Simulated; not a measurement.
Start from `C[SiH](C)[SiH2]F` and change one atom or group to get `C[SiH](C)P`.

PBE0-D4/def2-TZVP geometries, multiplicity 1. Each molecule was computed in one conformer, which needn't be the lowest.

```csv
property,`C[SiH](C)[SiH2]F`
HOMO energy (ωB97M-V/def2-TZVPP) / eV,-9.82
LUMO energy (PBE/def2-TZVPP) / eV,-1.27
size of the dipole moment (ωB97M-V/def2-TZVPP) / D,1.63
HOMO energy (PBE0/def2-TZVPP) / eV,-7.76
size of the dipole moment (PBE/def2-TZVPP) / D,1.61
size of the dipole moment (B3LYP/def2-TZVPP) / D,1.64
```

Task: What does the change do to each property? (An estimate is asked.)

Result: Computed: 
```csv
property,`C[SiH](C)P`,shift
HOMO energy (ωB97M-V/def2-TZVPP) / eV,-9.30,0.52
LUMO energy (PBE/def2-TZVPP) / eV,-0.35,0.92
size of the dipole moment (ωB97M-V/def2-TZVPP) / D,1.46,-0.17
HOMO energy (PBE0/def2-TZVPP) / eV,-7.20,0.56
size of the dipole moment (PBE/def2-TZVPP) / D,1.51,-0.10
size of the dipole moment (B3LYP/def2-TZVPP) / D,1.46,-0.18
```

With PBE0 the HOMO rises by 0.56 eV and the LUMO rises by 0.92 eV, so the gap widens by about 0.36 eV. PBE moves the HOMO by 0.48 eV and ωB97M-V by 0.52 eV. The zero-point energy changes by -6.4 kJ/mol with -3 modes. Dipoles are sizes alone; their direction can turn.

Positive LUMOs are unbound, so they and the gaps depend on the basis.

B3LYP here is the variant with VWN-RPA as its local correlation; programs differ in this.

Wall times of runs on species here (13 to 14 atoms): PBE0-D4/def2-TZVPP single point (2 runs), 1.5 to 7.5 s each; B97M-V/def2-TZVPP single point (2 runs), 3.5 to 20 s each; PBE0-D4/def2-TZVP relaxation (2 runs), 9.5 to 58 s each; PBE0-D4/def2-TZVP vibrational analysis (2 runs), 74 s to 6.3 min each. They ran on 4 threads of AMD EPYC 9R45 or Arm Neoverse N1. The hosts were shared, so the times are rough. The program was a development build.
